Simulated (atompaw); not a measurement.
## gold (Au): PAW (atompaw) pseudisation with PBE, scalar-relativistic reference atom.

Input for atompaw 4.2.0.5:

```
Au 79
GGA-PBE scalarrelativistic loggrid 2001 logderivrange -8 5 326
6 6 5 4 0 0
6 0 1
6 1 0
0 0 0
c
c
c
c
c
v
c
c
c
c
v
c
c
v
v
3
3.00 2.50 2.25 2.30
y
0.05
n
y
1.6
n
y
0.7
n
y
-4.9
n
bloechl besselshape
4 0 ultrasoft
PWSCFOUT
UPFDX 0.0125d0 UPFXMIN -7.d0 UPFZMESH 79.d0
END
```

Command:

```bash
atompaw < Au.input > Au.log
```

Resulting log (summary file):

```
Completed calculations for Au (AE)

 Exchange-correlation type: GGA, Perdew-Burke-Ernzerhof

 Radial integration grid is logarithmic
 r0 =   8.6915222E-05 h =   6.8663025E-03   n =      2001 rmax =   8.0000000E+01

 Scalar relativistic calculation

 AEatom converged in  36 iterations
   nz     =  79.00
   delta  =       2.154608752020E-15

 All Electron Orbital energies:
  n  l      occupancy      energy
  1  0      2.0000000E+00 -5.9378521E+03
  2  0      2.0000000E+00 -1.0476448E+03
  3  0      2.0000000E+00 -2.4726992E+02
  4  0      2.0000000E+00 -5.3670024E+01
  5  0      2.0000000E+00 -7.9649805E+00
  6  0      1.0000000E+00 -4.2352027E-01
  2  1      6.0000000E+00 -9.0553555E+02
  3  1      6.0000000E+00 -2.0605964E+02
  4  1      6.0000000E+00 -4.0160219E+01
  5  1      6.0000000E+00 -4.3939233E+00
  6  1      0.0000000E+00 -5.6578727E-02
  3  2      1.0000000E+01 -1.6208668E+02
  4  2      1.0000000E+01 -2.3953048E+01
  5  2      1.0000000E+01 -5.0546820E-01
  4  3      1.4000000E+01 -5.9623463E+00

 Total energy
   Total                    :   -38023.74227563387831

 ---
 Completed calculations for Au (SC)

 Exchange-correlation type: GGA, Perdew-Burke-Ernzerhof

 Radial integration grid is logarithmic
 r0 =   8.6915222E-05 h =   6.8663025E-03   n =      2001 rmax =   8.0000000E+01

 Scalar relativistic calculation

 SCatom converged in   3 iterations
   nz     =  79.00
   delta  =       3.208061757496E-17

 Valence Electron Orbital energies:
  n  l      occupancy      energy
   6  0      1.0000000E+00 -4.2352028E-01
   6  1      0.0000000E+00 -5.6578725E-02
   5  2      1.0000000E+01 -5.0546820E-01
   4  3      1.4000000E+01 -5.9623463E+00

 Total energy
   Total                    :   -38023.74227573828102
   Valence                  :    -1350.32384200043316

 PAW parameters:
       lmax =            3
         rc =    3.0038841556484557
        irc =         1523
   rc_shape =    2.5127471791535516
    rc_vloc =    2.2513089236103467
    rc_core =    2.3140009677598217
   Vloc: Non norm-conserving form with l= 4;e=   0.0000E+00
   Projector type: Bloechl + Gram-Schmidt ortho.
   Bessel compensation charge shape zeroed at   2.5127E+00

 Number of basis functions     8
 No.   n  nodes  l      Energy         Cp coeff         Occ
  1    6    5    0   -0.4235203E+00 -0.6507475E+01  0.1000000E+01
  2  999    6    0    0.5000000E-01  0.6000667E+00  0.0000000E+00
  3    6    4    1   -0.5657872E-01 -0.6460015E+01  0.0000000E+00
  4  999    5    1    0.1600000E+01  0.3637547E+01  0.0000000E+00
  5    5    2    2   -0.5054682E+00  0.3629700E+01  0.1000000E+02
  6  999    3    2    0.7000000E+00  0.5159209E+01  0.0000000E+00
  7    4    0    3   -0.5962346E+01  0.2447236E+02  0.1400000E+02
  8  999    1    3   -0.4900000E+01  0.2396824E+02  0.0000000E+00

 Eigenvalues of overlap operator (in the basis of projectors):
    1        2.92863035E-03
    2        8.22604425E-03
    3        3.86075356E-01
    4        1.12808059E+00
    5        3.65994430E+00
    6        4.20932937E+00
    7        5.25936681E+00
    8        2.41936937E+04

 Orbital leakage outside PAW augmentation regions
   orb  is_core?  %out_of_sphere
   1 0    T           0.00
   2 0    T           0.00
   3 0    T           0.00
   4 0    T           0.00
   5 0    T           0.00
   6 0    F          38.36
   2 1    T           0.00
   3 1    T           0.00
   4 1    T           0.00
   5 1    T           0.04
   6 1    F          82.56
   3 2    T           0.00
   4 2    T           0.00
   5 2    F           5.21
   4 3    F           0.00

 Summary of PAW energies
   Total valence energy     :  -1350.32384342623072
   Smooth energy            :     23.05356705804633
   One center               :  -1373.37741048427711
   Smooth kinetic           :     22.80673017297019
   Vloc energy              :     -1.29322306267536
   Smooth exch-corr         :     -6.78791623491448
   One-center xc            :   -717.77643029399678
```

Note: ghost state, extra bound levels that the all-electron valence spectrum of the same l lacks: s at -7.3 eV. A true bound ghost makes a file unfit for plane-wave use.

The run took about 9.7 s on one core of a shared server CPU.
